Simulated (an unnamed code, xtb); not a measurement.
## Two structures of C4H5AlF3N

Structure I is a singlet given by its coordinates and structure II is a singlet given by its coordinates. Both are isolated molecules in the gas phase, relaxed with PBE-D3(BJ)/def2-SVP.

I (Å):

```xyz
14

C    -1.0039    1.0754   -0.4004
C    -1.2281    0.4309   -1.6693
C     1.4613   -0.9585   -0.1384
C     0.9823   -2.1907    0.1848
Al    0.3086   -0.7872   -2.1519
F    -0.2023   -2.4046   -2.3108
F    -0.1528   -2.3967    0.7951
F     1.5668   -3.3142   -0.1238
N    -0.7106    1.5243    0.6469
H    -1.3478    1.1865   -2.4749
H    -2.1516   -0.1850   -1.6360
H     1.5075   -0.3016   -3.0846
H     2.4891   -0.9030   -0.5234
H     0.9984   -0.0803    0.3494
```

Close contacts (Å): C1–C2 1.44, C1–N9 1.18, C2–Al5 2.02, C3–C4 1.36, C3–Al5 2.33, C4–F7 1.31, C4–F8 1.30, Al5–F6 1.70, C2–H10 1.11, C2–H11 1.11, C3–H13 1.10, C3–H14 1.11, Al5–H12 1.59.

II (Å):

```yaml
atoms:
  - { symbol: C, position_ang: [0.4121, -0.4457, -2.0162] }
  - { symbol: C, position_ang: [-1.1531, -0.3143, 1.0318] }
  - { symbol: C, position_ang: [-1.4077, -1.7055, 0.7573] }
  - { symbol: C, position_ang: [0.0416, -0.0284, 1.8863] }
  - { symbol: Al, position_ang: [-0.3218, 0.6790, -0.6029] }
  - { symbol: F, position_ang: [1.0227, 0.6649, 0.9536] }
  - { symbol: F, position_ang: [0.7399, -1.0526, 2.3446] }
  - { symbol: F, position_ang: [-0.1416, 0.8724, 2.8418] }
  - { symbol: N, position_ang: [-1.6109, -2.8259, 0.4719] }
  - { symbol: H, position_ang: [1.3508, -0.0255, -2.4348] }
  - { symbol: H, position_ang: [0.6214, -1.4746, -1.6579] }
  - { symbol: H, position_ang: [-0.3052, -0.5319, -2.8602] }
  - { symbol: H, position_ang: [-0.7721, 2.2055, -0.7007] }
  - { symbol: H, position_ang: [-2.0396, 0.2129, 1.4337] }
```

Close contacts (Å): C1–Al5 1.95, C2–C3 1.44, C2–C4 1.50, C2–Al5 2.09, C3–N9 1.17, C4–F6 1.52, C4–F7 1.32, C4–F8 1.33, Al5–F6 2.06, C1–H10 1.11, C1–H11 1.11, C1–H12 1.11, C2–H14 1.11, Al5–H13 1.59.

Task: Estimate which is lower in electronic energy at CCSD(T)/def2-SVP + ΔMP2/def2-TZVPP, and by roughly how much.

Result: The CCSD(T)/def2-SVP + ΔMP2/def2-TZVPP calculation puts structure I lower, by 1.130 eV.

Level by level:

```
                             level             geometry  E(II) − E(I) (eV)  departure from the last row (eV)  job, with rough time for the two
               PBE-D3(BJ)/def2-SVP  PBE-D3(BJ)/def2-SVP              +0.897                            −0.234             optimisation, 5.3 min
                       HF/def2-SVP  PBE-D3(BJ)/def2-SVP              +0.992                            −0.138           part of the CCSD(T) run
                      MP2/def2-SVP  PBE-D3(BJ)/def2-SVP              +0.962                            −0.168           part of the CCSD(T) run
                  CCSD(T)/def2-SVP  PBE-D3(BJ)/def2-SVP              +0.926                            −0.204                      single point
CCSD(T)/def2-SVP + ΔMP2/def2-TZVPP  PBE-D3(BJ)/def2-SVP              +1.130                                               single point, 6.7 min
```

The levels shown agree on the order. The largest departure from CCSD(T)/def2-SVP + ΔMP2/def2-TZVPP is that of PBE-D3(BJ)/def2-SVP, 0.234 eV. No reliable frequencies are at hand for I or II, so they aren't confirmed as minima. Levels run at GFN2-xTB geometries aren't shown. The last row adds to CCSD(T) the change of the MP2 difference between the two basis sets, here +0.204 eV, a large step that makes the value less sure.

The correlated steps freeze 13 core orbitals. Codes used: unnamed code, xtb 6.7.1; the last row on 2 threads of Intel(R) Xeon(R) Processor @ 2.50GHz (Skylake/Cascade Lake) on a shared host.
